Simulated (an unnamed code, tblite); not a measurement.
GaMe2(chelate): vertical triplet (eV) at several levels, gas phase, relaxed structures; the unnamed code, xTB through tblite. xTB has no spin-polarisation term. The structures are stationary points that may keep the symmetry of their start.

```tsv
species	state	geometry	GFN2-xTB	PBE-D4/def2-TZVP	r2SCAN-D4/def2-TZVP	PBE0-D4/def2-TZVP
GaMe2(k2-BH4) (C2H10BGa)	singlet	r2SCAN-D4/def2-SVP	5.98	5.46	5.61	5.90
GaMe2(acac) (C7H13GaO2)	singlet	r2SCAN-D4/def2-SVP	3.06	2.96	2.93	3.03
GaMe2(hfac) (C7H7F6GaO2)	singlet	PBE-D4/def2-SVP	2.40	2.54	2.48	2.55
```

Over the 3 species that have every level, the mean is 3.82 at GFN2-xTB, 3.65 at PBE-D4/def2-TZVP, 3.67 at r2SCAN-D4/def2-TZVP, 3.83 at PBE0-D4/def2-TZVP.

Run times: 36 timed runs behind this took up to 86 s of wall time each (median 4.5 s), on 1 to 2 threads of AMD EPYC 7R13, plus one NVIDIA H100 GPU for 18 of the runs. Shared hosts and GPUs; development build of the unnamed code.
